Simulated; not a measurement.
# Molecular dynamics of CH₅AlCl₂

Input file:

```yaml
crystal:
  periodic: [false, false, false]
  atoms:
    - { symbol: Al, position_ang: [-0.051643, 0.412648, -0.136924] }
    - { symbol: Cl, position_ang: [0.037092, -0.010683, 2.271788] }
    - { symbol: C, position_ang: [1.677226, 0.054925, -0.949439] }
    - { symbol: H, position_ang: [1.806972, -1.01555, -1.129992] }
    - { symbol: H, position_ang: [1.765475, 0.560564, -1.915594] }
    - { symbol: H, position_ang: [2.503926, 0.392333, -0.320197] }
    - { symbol: Cl, position_ang: [-1.88113, -0.327621, -0.884697] }
    - { symbol: H, position_ang: [-0.264752, 1.904109, 0.596632] }
    - { symbol: H, position_ang: [-0.168466, 1.269475, 1.582621] }
basis:
  gaussian: { orbitals: def2-SVP }
hamiltonian:
  xc: hf
md:
  timestep: 0.5
  n_steps: 200
  ensemble: nve
  temperature: 300.0
  initial_velocities: maxwell_boltzmann
  seed: 9912
```

Launched with:

```bash
$ dft run input.yaml --threads 1 --pin off --max-ram 2048MiB --backend cpu --events-out ev --progress --plain --runs-dir out
```

It starts at the highest image of a converged band, a first-order saddle point between two minima.

Output, in part (one step line in 7, the closing report, with atoms numbered from 0):

```
md step     0: t =     0.00 fs  T =   300.0 K  F+E_penalty+E_count = -32690.74988399 eV  E_kin = 0.271446 eV  conserved = -32690.47843799 eV  (33 SCF iters)
md step     7: t =     3.50 fs  T =   183.4 K  F+E_penalty+E_count = -32690.64361627 eV  E_kin = 0.165911 eV  conserved = -32690.47770495 eV  (26 SCF iters)
md step    14: t =     7.00 fs  T =   107.8 K  F+E_penalty+E_count = -32690.57490076 eV  E_kin = 0.097537 eV  conserved = -32690.47736350 eV  (26 SCF iters)
md step    21: t =    10.50 fs  T =   233.0 K  F+E_penalty+E_count = -32690.68898256 eV  E_kin = 0.210858 eV  conserved = -32690.47812470 eV  (34 SCF iters)
md step    28: t =    14.00 fs  T =   371.9 K  F+E_penalty+E_count = -32690.81384983 eV  E_kin = 0.336487 eV  conserved = -32690.47736317 eV  (33 SCF iters)
md step    35: t =    17.50 fs  T =   516.1 K  F+E_penalty+E_count = -32690.94275847 eV  E_kin = 0.467003 eV  conserved = -32690.47575523 eV  (32 SCF iters)
md step    42: t =    21.00 fs  T =  1053.7 K  F+E_penalty+E_count = -32691.43164118 eV  E_kin = 0.953392 eV  conserved = -32690.47824913 eV  (32 SCF iters)
md step    49: t =    24.50 fs  T =  1536.4 K  F+E_penalty+E_count = -32691.87331044 eV  E_kin = 1.390134 eV  conserved = -32690.48317693 eV  (32 SCF iters)
md step    56: t =    28.00 fs  T =  1673.0 K  F+E_penalty+E_count = -32691.99395183 eV  E_kin = 1.513726 eV  conserved = -32690.48022614 eV  (31 SCF iters)
md step    63: t =    31.50 fs  T =  1870.1 K  F+E_penalty+E_count = -32692.17497418 eV  E_kin = 1.692128 eV  conserved = -32690.48284595 eV  (33 SCF iters)
md step    70: t =    35.00 fs  T =  2039.0 K  F+E_penalty+E_count = -32692.32773112 eV  E_kin = 1.844891 eV  conserved = -32690.48284041 eV  (32 SCF iters)
md step    77: t =    38.50 fs  T =  1998.3 K  F+E_penalty+E_count = -32692.28896204 eV  E_kin = 1.808077 eV  conserved = -32690.48088551 eV  (32 SCF iters)
md step    84: t =    42.00 fs  T =  1866.6 K  F+E_penalty+E_count = -32692.17281824 eV  E_kin = 1.688965 eV  conserved = -32690.48385319 eV  (32 SCF iters)
md step    91: t =    45.50 fs  T =  1603.8 K  F+E_penalty+E_count = -32691.93014176 eV  E_kin = 1.451138 eV  conserved = -32690.47900342 eV  (33 SCF iters)
md step    98: t =    49.00 fs  T =  1630.5 K  F+E_penalty+E_count = -32691.95743185 eV  E_kin = 1.475331 eV  conserved = -32690.48210121 eV  (32 SCF iters)
md step   105: t =    52.50 fs  T =  1698.0 K  F+E_penalty+E_count = -32692.01440593 eV  E_kin = 1.536356 eV  conserved = -32690.47804981 eV  (32 SCF iters)
md step   112: t =    56.00 fs  T =  1850.8 K  F+E_penalty+E_count = -32692.15409435 eV  E_kin = 1.674673 eV  conserved = -32690.47942118 eV  (33 SCF iters)
md step   119: t =    59.50 fs  T =  1934.3 K  F+E_penalty+E_count = -32692.22687867 eV  E_kin = 1.750190 eV  conserved = -32690.47668852 eV  (32 SCF iters)
md step   126: t =    63.00 fs  T =  1984.1 K  F+E_penalty+E_count = -32692.27166535 eV  E_kin = 1.795262 eV  conserved = -32690.47640294 eV  (32 SCF iters)
md step   133: t =    66.50 fs  T =  1777.2 K  F+E_penalty+E_count = -32692.08424696 eV  E_kin = 1.608062 eV  conserved = -32690.47618505 eV  (34 SCF iters)
md step   140: t =    70.00 fs  T =  1618.5 K  F+E_penalty+E_count = -32691.93787680 eV  E_kin = 1.464477 eV  conserved = -32690.47339937 eV  (34 SCF iters)
md step   147: t =    73.50 fs  T =  1565.9 K  F+E_penalty+E_count = -32691.89324516 eV  E_kin = 1.416836 eV  conserved = -32690.47640871 eV  (32 SCF iters)
md step   154: t =    77.00 fs  T =  1472.7 K  F+E_penalty+E_count = -32691.80742936 eV  E_kin = 1.332515 eV  conserved = -32690.47491449 eV  (35 SCF iters)
md step   161: t =    80.50 fs  T =  1348.3 K  F+E_penalty+E_count = -32691.69597075 eV  E_kin = 1.219988 eV  conserved = -32690.47598249 eV  (26 SCF iters)
md step   168: t =    84.00 fs  T =  1504.3 K  F+E_penalty+E_count = -32691.83944697 eV  E_kin = 1.361115 eV  conserved = -32690.47833175 eV  (33 SCF iters)
md step   175: t =    87.50 fs  T =  1606.6 K  F+E_penalty+E_count = -32691.93137188 eV  E_kin = 1.453660 eV  conserved = -32690.47771156 eV  (33 SCF iters)
md step   182: t =    91.00 fs  T =  1665.7 K  F+E_penalty+E_count = -32691.98870482 eV  E_kin = 1.507177 eV  conserved = -32690.48152735 eV  (33 SCF iters)
md step   189: t =    94.50 fs  T =  1582.6 K  F+E_penalty+E_count = -32691.91056282 eV  E_kin = 1.431940 eV  conserved = -32690.47862312 eV  (33 SCF iters)
md step   196: t =    98.00 fs  T =  1640.4 K  F+E_penalty+E_count = -32691.96793743 eV  E_kin = 1.484299 eV  conserved = -32690.48363844 eV  (33 SCF iters)
md step   200: t =   100.00 fs  T =  1552.4 K  F+E_penalty+E_count = -32691.88436254 eV  E_kin = 1.404635 eV  conserved = -32690.47972734 eV  (35 SCF iters)
Total energy: -32691.88436254 eV, -1201.4045909683 hartree
Atom 0 at     0.107543    -0.333060     0.155389 Å, force    -0.550620     1.934750    -1.392608 eV/Å
Atom 1 at     0.040694    -0.207931     2.226407 Å, force     0.002535    -0.405045     0.413840 eV/Å
Atom 2 at     1.632280     0.432466    -0.956935 Å, force    -0.929153    -2.544885    -0.852864 eV/Å
Atom 3 at     2.103811    -0.363184    -1.600978 Å, force    -0.322238     0.628247     0.699519 eV/Å
Atom 4 at     0.995034     0.962907    -1.664949 Å, force     0.288558     0.649192    -0.047982 eV/Å
Atom 5 at     2.437618     1.022892    -0.545147 Å, force    -0.126432     0.314919     0.429539 eV/Å
Atom 6 at    -1.892209    -0.110831    -0.847533 Å, force     1.637364    -0.577186     0.750561 eV/Å
Atom 7 at    -1.661190     8.009285    -2.091481 Å, force     0.144441    -1.060082     2.768688 eV/Å
Atom 8 at    -1.694585     8.253781    -2.730143 Å, force    -0.144455     1.060090    -2.768692 eV/Å
Dipole moment:     0.518486    -0.297484    -0.159995 e Å
```

The run went to its last step. The conserved energy stayed within 0.61 meV per atom of its start (net change -0.14 meV per atom), so the integration is sound. The kinetic energy rose, since the run started high on the potential surface and went downhill. It ends in pieces (CH3AlCl2 + H2), so much of that is their flight and rotation, not heat. A run of 0.1 ps of so small a system gives no equilibrium averages. The orbitals stay closed-shell, which can raise the energy where a bond breaks towards radicals; this wasn't checked here.

Between its relaxed ends the band would form Al1–H8, Cl2–H9 and break Al1–Cl2, H8–H9. These pairs go: Al1–H8 1.68 → 8.82 Å, Cl2–H9 1.47 → 9.96 Å, Al1–Cl2 2.45 → 2.08 Å, H8–H9 1.18 → 0.68 Å. In the last frame they stand as before the step (other bonds may differ from the relaxed reactants and products). It ends as CH3AlCl2 + H2. Pairs count as bonded within 1.25 times the sum of covalent radii (0.12 Å more for H–H).

Last frame:

```xyz
9
Properties=species:S:1:pos:R:3
Al 0.107 -0.333 0.155
Cl 0.041 -0.208 2.226
C 1.632 0.432 -0.957
H 2.104 -0.363 -1.601
H 0.995 0.963 -1.665
H 2.438 1.023 -0.545
Cl -1.892 -0.111 -0.848
H -1.661 8.009 -2.091
H -1.695 8.254 -2.730
```

Run time: 5 min on 1 thread of Intel(R) Xeon(R) Platinum 8488C (Sapphire Rapids), on a shared host, peak memory 0.19 GiB.
